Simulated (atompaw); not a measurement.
LDA (PW92) PAW (atompaw) dataset for B (Z = 5), scalar-relativistic all-electron reference.

Input for atompaw 4.2.0.5:

```
B 5
LDA-PW scalarrelativistic loggrid 1500 logderivrange -3 5 201
2 2 0 0 0 0
2 1 0
0 0 0
c
v
v
2
1.90 1.45 1.85 1.15
y
-0.95
n
y
0.5
n
y
-0.05
y
1.05
n
custom polynom2 7 10 vanderbiltortho besselshape
3 1 ultrasoft
1.90
1.90
1.90
1.90
1.55
1.90
PWSCFOUT
UPFDX 0.0125d0 UPFXMIN -7.d0 UPFZMESH 5.d0
END
```

Command:

```bash
atompaw < B.input > B.log
```

The program printed (summary file):

```
Completed calculations for B (AE)

 Exchange-correlation type: LDA, Perdew-Wang correlation

 Radial integration grid is logarithmic
 r0 =   1.4561695E-03 h =   7.2808477E-03   n =      1500 rmax =   8.0000000E+01

 Scalar relativistic calculation

 AEatom converged in  16 iterations
   nz     =   5.00
   delta  =       7.975744688118E-17

 All Electron Orbital energies:
  n  l      occupancy      energy
  1  0      2.0000000E+00 -1.4091640E+01
  2  0      2.0000000E+00 -1.4266726E+00
  2  1      0.0000000E+00 -9.8896643E-01

 Total energy
   Total                    :      -48.08962726312576

 ---
 Completed calculations for B (SC)

 Exchange-correlation type: LDA, Perdew-Wang correlation

 Radial integration grid is logarithmic
 r0 =   1.4561695E-03 h =   7.2808477E-03   n =      1500 rmax =   8.0000000E+01

 Scalar relativistic calculation

 SCatom converged in   1 iterations
   nz     =   5.00
   delta  =       9.034839947902E-20

 Valence Electron Orbital energies:
  n  l      occupancy      energy
   2  0      2.0000000E+00 -1.4266726E+00
   2  1      0.0000000E+00 -9.8896643E-01

 Total energy
   Total                    :      -48.08962726312292
   Valence                  :       -9.81322426723675

 PAW parameters:
       lmax =            2
         rc =    1.9082892743856139
        irc =          987
   rc_shape =    1.4572919159868762
    rc_vloc =    1.8534731021740480
    rc_core =    1.1541112148648227
   Vloc: Non norm-conserving form with l= 3;e=   1.0000E+00
   Projector type: improved polynomial pseudization + Vanderbilt ortho.
   Bessel compensation charge shape zeroed at   1.4573E+00

 Number of basis functions     6
 No.   n  nodes  l      Energy         Cp coeff         Occ
  1    2    1    0   -0.1426673E+01  0.1569671E+04  0.2000000E+01
  2  999    2    0   -0.9500000E+00  0.3636969E+03  0.0000000E+00
  3    2    0    1   -0.9889664E+00  0.3839212E+03  0.0000000E+00
  4  999    1    1    0.5000000E+00  0.5533957E-01  0.0000000E+00
  5  999    0    2   -0.5000000E-01  0.6002572E+03  0.0000000E+00
  6  999    1    2    0.1050000E+01  0.2682680E+03  0.0000000E+00

 Eigenvalues of overlap operator (in the basis of projectors):
    1        8.68595422E-04
    2        2.30172032E-01
    3        1.25703610E+00
    4        1.50438971E+02
    5        4.81982690E+02
    6        2.52588568E+03

 Orbital leakage outside PAW augmentation regions
   orb  is_core?  %out_of_sphere
   1 0    T           0.00
   2 0    F          37.97
   2 1    F          40.01

 Summary of PAW energies
   Total valence energy     :     -9.81323078716544
   Smooth energy            :      7.12844784215538
   One center               :    -16.94167862932083
   Smooth kinetic           :      1.48924020655919
   Vloc energy              :      0.69106276599081
   Smooth exch-corr         :     -1.35484466661375
   One-center xc            :     -5.17441553205750
```

The run took about 0.61 s on one core of a shared server CPU.
